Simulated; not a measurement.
Molecule: C$_{2}$H$_{9}$OSi$_{2}$, charge 0, multiplicity 2. It need not be the lowest isomer of its formula. 
Structure (B3LYP-D3(BJ)/def2-TZVP minimum search):
```
Si
O 1 1.6638
H 2 0.9607 1 117.93
C 1 1.8738 2 111.39 3 77.84
H 4 1.0912 1 111.13 2 55.42
H 4 1.0928 5 108.08 1 -121.86
H 4 1.0936 5 108.08 6 -116.32
C 1 1.8786 2 109.90 3 -43.43
H 8 1.0912 1 111.33 2 -57.80
H 8 1.0922 9 108.02 1 121.90
H 8 1.0948 9 108.20 10 116.21
Si 1 2.3394 2 104.27 3 -164.32
H 12 1.4872 1 115.44 2 65.56
H 12 1.4888 13 108.59 1 -128.84
```
Charge 0, spin multiplicity 2.

Dipole moments at this geometry, in debye (magnitudes).

| level | program | dipole (D) |
|---|---|---|
| PBE0/def2-TZVPD | unnamed code | ? |
| HSE06/def2-TZVPD | unnamed code | 2.25 |
| CAM-B3LYP/def2-TZVPD | unnamed code | 2.24 |
| LC-wPBE/def2-TZVPD | unnamed code | 2.29 |
| wB97X-V/def2-TZVPD | unnamed code | 2.26 |
| CCSD(T)/aug-cc-pV(D+d)Z | unnamed code | ? |

### Question
Complete the blanks.

### Answer

- PBE0/def2-TZVPD, dipole (D): 2.25
- CCSD(T)/aug-cc-pV(D+d)Z, dipole (D): 2.18
